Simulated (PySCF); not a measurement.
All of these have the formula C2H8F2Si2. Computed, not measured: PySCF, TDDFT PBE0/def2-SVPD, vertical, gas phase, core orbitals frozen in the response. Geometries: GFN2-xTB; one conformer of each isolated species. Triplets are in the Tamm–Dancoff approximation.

A. `F[SiH2]C[C@H](F)[SiH3]`
B. `C[C@@H](F)[SiH2][SiH2]F`
C. `F[SiH2]C[Si@@H](C)F`

Lowest singlet levels (six at most, fewer where fewer were computed) with oscillator strengths:

1. 6.20 eV (f 0.029); 6.70 eV (f 0.044); 7.01 eV (f 0.011); 7.23 eV (f 0.011); 7.61 eV (f 0.003); 7.63 eV (f 0.003); T1 5.42 eV
2. 6.86 eV (f 0.062); 7.27 eV (f 0.001); 7.79 eV (f 0.007); 7.90 eV (f 0.123); 8.00 eV (f 0.178); 8.14 eV (f 0.021); T1 6.50 eV
3. 7.46 eV (f 0.039); 7.93 eV (f 0.007); 8.02 eV (f 0.008); 8.12 eV (f 0.019); 8.31 eV (f 0.028); 8.55 eV (f 0.018); T1 7.05 eV

Question: Match each spectrum to its molecule.

Answer: 1 = B, 2 = A, 3 = C.
- A: S1 at 6.86 eV, HOMO→LUMO (97%); Löwdin shares by element: HOMO carbon 40%, silicon 16% or more, fluorine 13% or more (atoms not listed hold the other 31%); LUMO silicon 41%, hydrogen 18% or more (atoms not listed hold the other 41%); HOMO -8.12 and LUMO -0.02 eV.
- B: S1 at 6.20 eV, HOMO→LUMO (96%); Löwdin shares by element: HOMO silicon 35%, carbon 23% or more, fluorine 12% or more (atoms not listed hold the other 30%); LUMO silicon 58%, hydrogen 15% or more (atoms not listed hold the other 27%); HOMO -8.31 and LUMO -0.96 eV.
- C: S1 at 7.46 eV, HOMO→LUMO (94%); Löwdin shares by element: HOMO carbon 44%, silicon 27% (atoms not listed hold the other 30%); LUMO silicon 35% or more, hydrogen 22% or more, carbon 10% or more (atoms not listed hold the other 33%); HOMO -8.87 and LUMO -0.11 eV.

Time and hardware: 3 timed runs behind this (TDDFT PBE0/def2-SVPD; inputs of 14 atoms) needed 33 to 36 s of wall time each, on one thread of Arm Neoverse V1 or Arm Neoverse V2. The hosts were shared with other jobs, which can slow a run.
